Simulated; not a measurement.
Results of a calculation; reference values are marked as such.
Dispersion coefficients C6 (hartree bohr^6) between ground-configuration atoms and ions, from the Casimir-Polder integral (3/pi) of alpha_A(iw) alpha_B(iw). Code: a radial shooting solver on a logarithmic mesh with Libxc functionals. Model: non-relativistic Kohn-Sham, PBE, spin-polarised, spherical densities, point nucleus; open shells are filled with parallel spins first (spin-orbit coupling, left out, can overturn this in heavy ions). Response by self-consistent Sternheimer equations with the Hartree and adiabatic LDA kernel. For heavy and open-shell atoms this level of theory can miss by tens of per cent.

| C6 | S3+ | O | Cm | Tc | W+ | Cr2+ |
|---|---|---|---|---|---|---|
| S3+ | 13.93 |  |  |  |  |  |
| O | 15.96 | 18.34 |  |  |  |  |
| Cm | 178.0 | 203.6 | 3844 |  |  |  |
| Tc | 104.3 | 119.0 | 1972 | 1049 |  |  |
| W+ | 66.64 | 76.25 | 1092 | 600.8 | 358.1 |  |
| Cr2+ | 13.46 | 15.59 | 161.0 | 95.20 | 62.52 | 13.69 |

Static polarisabilities (bohr^3): S3+ ([Ne] 3s2 3p1) 5.275, O ([He] 2s2 2p4) 6.097, Cm ([Rn] 5f7 6d1 7s2) 212.8, Tc ([Kr] 4d5 5s2) 90.68, W+ ([Xe] 4f14 5d4 6s1) 42.94, Cr2+ ([Ar] 3d4) 4.588. The combination rule 2 Ca Cb / ((alpha_b/alpha_a) Ca + (alpha_a/alpha_b) Cb) gives 15.99 for O-S3+, against 15.96 from the integral.

Run times: 6 timed runs behind this took 0.36 to 3.9 s of wall time each (median 1.3 s), on one thread (processor not recorded).
